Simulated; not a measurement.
Energy profile

The step: C₃H₁₀Si (CCC[SiH3]) → C₃H₆ (C=CC) + SiH₄; bonds formed: Si1–H5; bonds broken: Si1–C2, C3–H5 (atoms numbered as in the saddle structure below).

| atom | x (Å) | y (Å) | z (Å) |
| --- | --- | --- | --- |
| Si1 | 0.9068 | 0.9770 | 0.9578 |
| C2 | -0.0041 | -0.9393 | 0.8170 |
| C3 | -0.7949 | -0.2501 | -0.1179 |
| C4 | -0.5731 | -0.4355 | -1.5785 |
| H5 | -0.2263 | 1.3501 | -0.0900 |
| H6 | -0.1177 | 1.2088 | 2.0357 |
| H7 | 1.7106 | 0.4877 | -0.2274 |
| H8 | 2.0292 | 1.7632 | 1.6096 |
| H9 | -0.4147 | -1.1679 | 1.7915 |
| H10 | 0.7367 | -1.6361 | 0.4417 |
| H11 | -1.7531 | 0.1389 | 0.2123 |
| H12 | 0.4972 | -0.3371 | -1.7962 |
| H13 | -1.1269 | 0.2858 | -2.1796 |
| H14 | -0.8697 | -1.4456 | -1.8760 |

Electronic energies by CCSD(T) at an estimated basis limit (MP2 extrapolated from triple and quadruple zeta, plus CCSD(T) − MP2 in triple zeta), on PBE0-D4/def2-TZVP structures; C3H10Si, singlet; no counterpoise correction. Basis: def2-TZVPP and def2-QZVPP; cores frozen in the correlated methods. Extrapolation: Hartree–Fock as exp(−7.88 √X), correlation as X^−2.97.

Task: Give the profile in kcal/mol, counted from the start structure. (An estimate is asked for; the value comes from the calculation.)

Result: The calculation gives:
| point | kcal/mol |
| --- | --- |
| start structure | 0.00 |
| saddle | 78.75 |
| end structure | 27.52 |
| separated: SiH4 (Si1, H5, H6, H7, H8; singlet) + C3H6 (linked as [CH2][CH][CH3]; C2, C3, C4, H9, H10, H11, H12, H13, H14; singlet) | 29.51 |

T1 diagnostic: at most 0.018.

For scale, one of the runs: CCSD(T)/def2-TZVPP, 275 basis functions, launched by `dft run in.yaml --threads 4 --pin off --events-out ev --progress --plain --max-ram 9574MiB`. Time: 100 s of wall clock on 4 CPU threads of an Intel Xeon Platinum 8259CL; the host was shared. Peak host memory: 7.5 GiB.
